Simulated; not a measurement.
Values are calculated unless marked as measured or tabulated.
The uranium ion U+, configuration [Rn] 5f3 7s2.

Code: a radial shooting solver on a logarithmic mesh with Libxc functionals. Model: Dirac Kohn-Sham, PBE, spin-unpolarised, spherical densities, finite nucleus; open shells fill j = l - 1/2 first; Fermi nuclear charge, rms radius 5.8571 fm.

Energy parts (hartree):
part                       energy
total                 -28064.7110
kinetic                34316.0027
electron-nucleus      -72351.0363
Hartree                10448.5046
exchange-correlation    -478.1819

Orbitals (lengths in bohr, moments of r in powers of bohr; r(90%) holds 90 % of the orbital's charge):
| orbital | occ. | eigenvalue (hartree) | <r^2> | r(90%) |
|---|---|---|---|---|
| 1s1/2 | 2 | -4250.149 | 0.0002621 | 0.0253 |
| 2s1/2 | 2 | -794.0422 | 0.003861 | 0.0895 |
| 2p1/2 | 2 | -766.5112 | 0.002657 | 0.0775 |
| 2p3/2 | 4 | -625.8834 | 0.003822 | 0.0910 |
| 3s1/2 | 2 | -200.6319 | 0.02497 | 0.217 |
| 3p1/2 | 2 | -187.9257 | 0.02241 | 0.209 |
| 3p3/2 | 4 | -155.5268 | 0.02853 | 0.235 |
| 3d3/2 | 4 | -135.0929 | 0.02141 | 0.210 |
| 3d5/2 | 6 | -128.5169 | 0.02304 | 0.217 |
| 4s1/2 | 2 | -51.30295 | 0.1158 | 0.459 |
| 4p1/2 | 2 | -45.54135 | 0.1155 | 0.462 |
| 4p3/2 | 4 | -37.09580 | 0.1430 | 0.513 |
| 4d3/2 | 4 | -27.83617 | 0.1425 | 0.521 |
| 4d5/2 | 6 | -26.28222 | 0.1513 | 0.536 |
| 4f5/2 | 6 | -14.11654 | 0.1453 | 0.546 |
| 4f7/2 | 8 | -13.71178 | 0.1496 | 0.554 |
| 5s1/2 | 2 | -11.58613 | 0.4993 | 0.943 |
| 5p1/2 | 2 | -9.34569 | 0.5427 | 0.990 |
| 5p3/2 | 4 | -7.35121 | 0.6728 | 1.10 |
| 5d3/2 | 4 | -4.05594 | 0.8571 | 1.26 |
| 5d5/2 | 6 | -3.76032 | 0.9138 | 1.31 |
| 6s1/2 | 2 | -2.01260 | 2.427 | 2.09 |
| 6p1/2 | 2 | -1.36454 | 3.043 | 2.37 |
| 6p3/2 | 4 | -1.03617 | 3.966 | 2.71 |
| 5f5/2 | 3 | -0.39823 | 2.602 | 2.36 |
| 5f7/2 | 0 | -0.36732 | 2.779 | 2.44 |
| 7s1/2 | 2 | -0.36319 | 15.32 | 5.30 |

The highest occupied level is 7s1/2 at -9.883 eV. The configuration is held as typed, so some empty levels lie below it. The density falls to 0.001 e/bohr^3 at r = 4.98 bohr.

The run behind this took 0.22 s (wall time) on one thread (processor not recorded).
